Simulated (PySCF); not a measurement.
A series of related compounds: `[H][Ga]([H])([H])<-[NH3]`, GaH6N; `[H][Ga]([H])([H])<-[O]=C(C)C`, C3H9GaO; Ga(SMe2)H3 ([H][Ga]([H])([H])<-[S](C)C, C2H9GaS); Ga(py)H3, C5H8GaN; Ga(AsMe3)H3 (SMILES [H][Ga]([H])([H])<-[As](C)(C)C).

How the numbers were obtained: PBE0-D3(BJ)/def2-SVP geometry, B3LYP/pcSseg-1 (pcSseg-2 on Ga) with gauge-including orbitals, in PySCF 2.14.0 with density-fitted response routines (in vacuum, averaged over atoms made equivalent by symmetry, fast rotation or ring inversion, a single conformation, relativity neglected).

δ = σ(ref) − σ, references computed at the same level: $^{71}$Ga (σ = 1798.95 ppm) vs [Ga(H2O)6]3+.

How does the $^{71}$Ga shift change along the series?

Answers


| compound | change | δ (ppm) | HOMO–LUMO gap (eV) |
| --- | --- | --- | --- |
| Ga(NH3)H3 | base | 301 | 6.76 |
| Ga(OCMe2)H3 | donor: NH3 to OCMe2 | 338 | 5.28 |
| Ga(SMe2)H3 | donor: NH3 to SMe2 | 332 | 7.44 |
| Ga(py)H3 | donor: NH3 to py | 331 | 4.84 |
| Ga(AsMe3)H3 | donor: NH3 to AsMe3 | 204 | 7.61 |

Relativistic effects, spin–orbit coupling among them, are left out; they matter for As, Ga and for the light atoms bonded to it.

Timing: 5 timed runs behind this (B3LYP/pcSseg-1 Ga:pcSseg-2 NMR shielding; inputs of 8 to 17 atoms) took 4 s to 1.9 min of wall time each (median 63 s), on one thread of Intel Xeon at 2.5 GHz (where recorded). Some hosts were shared with other jobs.
